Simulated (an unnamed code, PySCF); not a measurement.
Species: trichloro(prop-2-enyl)germane, C3H5Cl3Ge, charge 0, multiplicity 1. SMILES: C=C[CH2][Ge]([Cl])([Cl])[Cl]
Coordinates optimised at B3LYP-D3(BJ)/def2-TZVP (unnamed code):
```xyz
12

C      3.4742    -0.0928     0.0918
C      2.4310    -0.9103     0.0143
C      1.3199    -0.7634    -0.9669
Ge    -0.2866    -0.0159    -0.1171
Cl    -0.8718    -1.1886     1.5951
Cl    -1.9480     0.0189    -1.4930
Cl     0.0593     2.0007     0.5515
H      3.5913     0.7463    -0.5840
H      4.2461    -0.2355     0.8358
H      2.3405    -1.7317     0.7173
H      1.5672    -0.0798    -1.7795
H      1.0026    -1.7175    -1.3907
```
Charge 0, spin multiplicity 1.

Harmonic wavenumbers (cm⁻¹) at B3LYP/6-31G* with LANL2DZ past Ar (unnamed code, at its own minimum) and at B3LYP-D3(BJ)/def2-TZVP (PySCF, at the structure above). 6-31G* holds six Cartesian d functions. LANL2DZ carries core potentials. Modes are numbered in rising order, 30 in all, and paired by that order; shown are modes over 250 cm⁻¹ that lie over 6 % from every other mode at both levels, one of each degenerate set, at most eight drawn at random. The second level is harmonic too, so this factor is not the one that brings values to measured fundamentals.

```tsv
mode	B3LYP/6-31G* with LANL2DZ past Ar (x)	B3LYP-D3(BJ)/def2-TZVP (y)
8	262	262
9	361	383
13	533	539
15	822	806
22	1343	1338
25	1721	1700
```

**Question.** Fit one scale factor, y = λ·x, by least squares, and use it for mode 14, which lies at 711 cm⁻¹ at B3LYP/6-31G* with LANL2DZ past Ar.

**Answer.** λ = Σxy/Σx² = 5879360/5924228 = 0.9924; the rows scatter about it by 12 cm⁻¹ (root mean square). Prediction for mode 14: 706 cm⁻¹. The wavenumber at B3LYP-D3(BJ)/def2-TZVP is 717 cm⁻¹, so the fit misses by -11 cm⁻¹, against -6 cm⁻¹ without it. The fit is meant for this molecule alone.
